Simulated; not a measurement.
Species: the berkelium ion Bk44+. Configuration: [Kr] 4d10 4f7. All-electron calculation, non-relativistic Kohn-Sham, LB94 model potential, spin-polarised, spherical densities, point nucleus; open shells are filled with parallel spins first (spin-orbit coupling, left out, can overturn this in heavy ions); relativity is left out, which matters for an element this heavy. Program: a radial shooting solver on a logarithmic mesh with Libxc functionals.

Normalised radial functions P(r) = r R(r), r in bohr:

```
   r/bohr * 4p down, o 4f down (the largest magnitude, 2.02, reaches the edge; | marks zero, & curves that meet)
 0.001351                             &
 0.001717                             &
   0.0022                             &
 0.002797                             &
 0.003556                             o*
 0.004521                             o*
 0.005747                             o *
 0.007306                             o *
 0.009287                             o   *
  0.01181                             o    *
  0.01501                             o      *
  0.01908                             o        *
  0.02445                             o          *
  0.03108                             o           *
  0.03951                             |o         *
  0.05023                             | o    *
  0.06386                            *|  o
  0.08118                   *         |     o
   0.1032             *               |         o
   0.1312              *              |               o
   0.1668                         *   |                     o
    0.212                             |           *             o
   0.2695                             |                        *o
   0.3454                             |                     o    *
   0.4391                             |             o   *
   0.5582                             |      o*
   0.7096                             | &
    0.902                             &
```

4p down: eigenvalue -2796.0 eV, 2 radial nodes at r = 0.0628, 0.178 bohr, <r> = 0.324 bohr, 90 % of the charge inside 0.462 bohr. 4f down (empty): eigenvalue -2201.3 eV, 0 radial nodes, <r> = 0.286 bohr, 90 % of the charge inside 0.429 bohr.

Timing: the calculation behind this took 0.21 s of wall time on one thread (processor not recorded).
